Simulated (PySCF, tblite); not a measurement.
Isomers of C6H8NOSi (doublet state), one GFN2-xTB conformer each. Single-point energies are computed at B3LYP/pcH-1 (PySCF, gas phase, no added dispersion term), electronic only. GFN2-xTB treats the open shell by occupation alone, and not every SCF solution was tested for stability.

Problem. Rank them by B3LYP/pcH-1 energy, lowest first (kJ/mol).
A. `[H]/[N:8]=[CH:7]\[c:6]1[cH:5][cH:4][c:3]([SiH2:2][CH2:1])[o:9]1` (doublet state) with H–C1–Si2–C3 -17° and 166°, C1–Si2–C3–C4 -18°, C5–C6–C7–N8 1°
B. `[H]/[N:8]=[CH:7]\[c:6]1[cH:5][cH:4][c:3]([SiH:2][CH3:1])[o:9]1` (doublet state) with C1–Si2–C3–C4 -21°, C5–C6–C7–N8 0°

Solution. B (0.0), A (48.5).

GFN2-xTB itself gives, in the same order: 0.0, 83.1. Both levels put the same isomer lowest.

Problem. What happens when harmonic zero-point energies from GFN2-xTB frequencies are added?

Solution. 
| SMILES | ZPE (kJ/mol) | electronic (kJ/mol) | with ZPE (kJ/mol) |
| --- | --- | --- | --- |
| [H]/N=C\c1ccc([SiH]C)o1 | 323.5 | 0.0 | 0.0 |
| [H]/N=C\c1ccc([SiH2][CH2])o1 | 310.0 | 48.5 | 34.9 |

The zero-point energies span 13.5 kJ/mol. The order is unchanged.

Wall-clock times with 17 atoms in the input: PySCF (2 runs), 2.3 to 4.4 min each. They ran on one thread of Arm Neoverse V2 or Intel Xeon at 2.5 GHz. Each time covers all that its run computed. The hosts were shared with other jobs, which can slow a run.
